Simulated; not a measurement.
All-electron atom: a nucleus of charge 3.5 with 3 electrons in [He] 2s1. Method: Dirac Kohn-Sham, BLYP, spin-unpolarised, spherical densities, point nucleus; computed with a radial shooting solver on a logarithmic mesh with Libxc functionals.

Radial electron density D(r) = 4 pi r^2 rho(r):

| r (bohr) | D(r) (e/bohr) |
|---|---|
| 0.03287 | 0.2503 |
| 0.04047 | 0.3597 |
| 0.04983 | 0.5104 |
| 0.06135 | 0.7136 |
| 0.07554 | 0.9794 |
| 0.093 | 1.314 |
| 0.1145 | 1.716 |
| 0.141 | 2.168 |
| 0.1736 | 2.629 |
| 0.2137 | 3.037 |
| 0.2631 | 3.307 |
| 0.324 | 3.355 |
| 0.3957 | 3.140 |
| 0.4872 | 2.654 |
| 0.5998 | 1.988 |
| 0.7385 | 1.297 |
| 0.9093 | 0.7405 |
| 1.119 | 0.4122 |
| 1.378 | 0.3016 |
| 1.697 | 0.3224 |
| 2.089 | 0.3685 |
| 2.572 | 0.3610 |
| 3.167 | 0.2832 |
| 3.9 | 0.1717 |
| 4.801 | 0.07722 |
| 5.911 | 0.02430 |
| 7.278 | 0.005010 |
| 8.961 | 0.0006268 |

D(r) has 2 maxima, at r = 0.304, 2.28 bohr, and minima at 1.45 bohr, inside which lie 2.07 electrons.

Cost: the run behind this needed 0.04 s (wall time) on one thread (processor not recorded).
